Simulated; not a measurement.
Exchange energies: the exact (Fock) value of the Kohn-Sham orbitals and density-functional approximations, as 100 (|E| - |E exact|)/|E exact|, negative where the magnitude is too small. Species: In3+ [Kr] 4d10; Ac2+ [Rn] 7s1; Cr [Ar] 3d5 4s1; Ru33+ [Ne] 3s1; Ti18+ [He] 2s2. All-electron calculation, non-relativistic Kohn-Sham, r2SCAN, spin-polarised, spherical densities, point nucleus; meta-GGA in the generalised Kohn-Sham scheme. Program: a radial shooting solver on a logarithmic mesh with Libxc functionals. Every spin shell is full or empty, so the densities are truly spherical. Functionals are evaluated on that one density, not self-consistently.

functional           In3+      Ac2+        Cr     Ru33+     Ti18+
exact (hartree)  -153.222  -408.098  -47.6742  -73.7242  -17.4239
LDA                 -4.96     -3.68     -6.46     -7.90    -12.46
B88                 -0.03     +0.01     +0.31     -0.20     -0.11
PBEsol              -2.34     -1.77     -2.74     -3.59     -5.13
RPBE                -0.28     -0.28     +0.19     -0.24     +0.56
PW91                -0.07     -0.01     +0.24     -0.39     -0.60
OPTX                +1.19     +1.95     +0.66     +0.09     -0.01
AM05                -4.60     -3.51     -5.77     -6.87     -9.86
SOGGA               -2.35     -1.78     -2.76     -3.65     -5.27
TPSS                -0.32     -0.50     +0.35     -0.05     +0.56
revTPSS             -0.95     -0.94     -0.39     -0.81     +0.33
MS2                 -0.62     -0.71     +0.08     -0.21     +0.54

Run times: 5 timed runs behind this took 0.12 to 0.45 s of wall time each (median 0.24 s), on one thread (processor not recorded).
